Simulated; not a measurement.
## Cost against result

Saddle point of C2H7BClN, singlet (C₂H₇BClN ([CH3][N]([CH3])[BH][Cl]) → C₂H₆BN ([CH3][N]1[BH][CH2]1) + HCl; bonds formed: B1–C5, Cl2–H6; bonds broken: B1–Cl2, C5–H6), PBE0-D4/def2-TZVP structure:

B1  (0.278, 0.014, -1.196)
Cl2  (2.597, 0.611, -0.989)
N3  (-0.364, -0.317, -0.059)
C4  (-0.778, -1.235, 0.948)
C5  (-0.115, 1.107, 0.019)
H6  (1.177, 1.200, -0.699)
H7  (0.305, -0.118, -2.367)
H8  (-0.087, -1.226, 1.798)
H9  (-1.779, -0.986, 1.313)
H10  (-0.801, -2.241, 0.528)
H11  (0.528, 1.418, 0.848)
H12  (-0.962, 1.772, -0.144)
(Å)

Barriers are electronic and count from the start structure reached by relaxing down the imaginary mode.

Program: an electronic-structure code. Basis: as named in each row. Cores are frozen in the correlated methods. B3LYP uses VWN-RPA correlation. Extrapolation: Hartree–Fock as exp(−7.88 √X), correlation as X^−2.97.

Times are rough, for one single point on 8 threads of a shared host (Arm Neoverse V2).

The estimate by CCSD(T) at an estimated basis limit (MP2 extrapolated from triple and quadruple zeta, plus CCSD(T) − MP2 in triple zeta) is 3.766 eV.

| method | basis | time (s) | barrier (eV) | method less estimate |
| --- | --- | --- | --- | --- |
| HF | STO-3G | under 1 | 5.907 | 2.141 |
| PBE-D4 | STO-3G | under 1 | 4.397 | 0.631 |
| SPW92 | def2-SVP | under 1 | 3.140 | -0.626 |
| B3LYP-D4 | 6-31G | under 1 | 3.961 | 0.195 |
| PBE-D4 | def2-SVP | under 1 | 3.248 | -0.518 |
| PBE0-D4 | def2-SVP | under 1 | 3.495 | -0.272 |
| SPW92 | def2-TZVPP | under 1 | 3.161 | -0.605 |
| PBE-D4 | def2-TZVPP | 1 | 3.267 | -0.499 |
| BLYP-D4 | def2-TZVPP | 1 | 3.466 | -0.300 |
| B3LYP-D4 | def2-TZVPP | 1 | 3.644 | -0.123 |
| BHLYP-D4 | def2-TZVPP | 1 | 3.937 | 0.170 |
| PBE0-D4 | def2-TZVPP | 1 | 3.502 | -0.264 |
| CAM-B3LYP-D4 | def2-TZVPP | 1 | 3.756 | -0.011 |
| wB97M-V | def2-SVP | 2 | 3.647 | -0.119 |
| r2SCAN-D4 | def2-TZVPP | 2 | 3.475 | -0.292 |
| r2SCAN0-D4 | def2-TZVPP | 2 | 3.622 | -0.144 |
| CCSD(T) | def2-SVP | 2 | 3.922 | 0.156 |
| PBE-QIDH | def2-TZVPP | 2 | 3.707 | -0.059 |
| RPA on PBE | def2-TZVPP | 2 | 3.810 | 0.044 |
| B2PLYP | def2-TZVPP | 3 | 3.722 | -0.044 |
| wB97X-V | def2-TZVPP | 3 | 3.737 | -0.030 |
| wB97M-V | def2-TZVPP | 4 | 3.676 | -0.091 |
| B97M-V | def2-TZVPP | 4 | 3.648 | -0.119 |
| MP2 | def2-QZVPP | 11 | 3.701 | -0.066 |
| CCSD(T) | def2-TZVPP | 71 | 3.823 | 0.057 |

All methods are single points on the PBE0-D4 structures.

No T1 diagnostic of these runs exceeds 0.013.

Labels in which every atom is bracketed show which atoms are joined, not bond orders.
